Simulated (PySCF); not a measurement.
## Finite-field polarisability of C²⁺ (carbon, charge +2)

[He] 2s2, closed-shell 1S. Computed with PySCF 2.14 in def2-QZVPPD (8s4p4d2f1g, 63 functions), with the non-relativistic Hamiltonian (point nucleus). Frozen: 1s2. Energy changes in a uniform field (μhartree):

```tsv
axis	F (au)	HF	MP2	CCSD	CCSD(T)
x	0.0067	-101.040	-95.755	-86.089	-86.089
x	0.0134	-404.161	-383.034	-344.400	-344.400
```

(1) Derive α along x at CCSD(T) from the two fields.

(2) And the mean polarisability at each level?

## Answers

(1) With ΔE = −αF²/2 − γF⁴/24, α = −(16 ΔE(F) − ΔE(2F))/(6F²) = 3.835 bohr³.

(2) HF 4.502, MP2 4.266, CCSD 3.835, CCSD(T) 3.835 bohr³.
